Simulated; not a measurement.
Reading a saddle point

A first-order saddle point of BSiH$_{4}$SF, closed shell, PBE0-D4/def2-TZVP, with one imaginary mode of 1143i cm⁻¹:

```
8
angstrom
B -0.8547 0.9180 0.0710
Si 0.6617 -0.7674 0.1517
S -1.2595 1.7699 -1.3496
H -0.1792 0.4430 -0.9766
F -1.2051 0.9378 1.3505
H -0.1520 -1.8768 0.7019
H 1.3602 -1.1932 -1.0876
H 1.6286 -0.2313 1.1386
```

Computed with an electronic-structure code (basis: def2-TZVPP and def2-QZVPP); correlated methods freeze the cores. Extrapolation: Hartree–Fock as exp(−7.88 √X), correlation as X^−2.97.

Q: Which contacts change along the imaginary mode, and what lies on either side? (A judgement: the text doesn't fix the answer.)

A: By the calculation: The step is BSiH₄SF ([F][B]([SiH3])[SH]) → SiH₄ + BSF, with the molecules in contact on both sides. Shortening one way: Si2–H4; lengthening the same way: B1–Si2, S3–H4.
| pair | one side (Å) | saddle (Å) | other side (Å) |
| --- | --- | --- | --- |
| Si2–H4 | 3.09 | 1.86 | 1.49 |
| B1–Si2 | 2.03 | 2.27 | 3.62 |
| S3–H4 | 1.34 | 1.75 | 3.67 |

Q: Which side is lower, and how far does the saddle lie above each? (To be estimated.)

A: By the calculation: The side with B1–Si2, S3–H4 short is lower by 11.55 kcal/mol; the saddle lies 49.38 kcal/mol above it and 37.83 kcal/mol above the other (CCSD(T) at an estimated basis limit (MP2 extrapolated from triple and quadruple zeta, plus CCSD(T) − MP2 in triple zeta); electronic energies).

The T1 diagnostic stays at or below 0.019.

Labels in which every atom is bracketed show which atoms are joined, not bond orders.

For scale, one of the runs: CCSD(T)/def2-TZVPP, 202 basis functions, launched by `dft run in.yaml --threads 4 --pin off --events-out ev --progress --plain --max-ram 9574MiB`. Hardware: 4 CPU threads of an Arm Neoverse V2, shared host. Wall time 34 s; peak host memory 2.4 GiB.
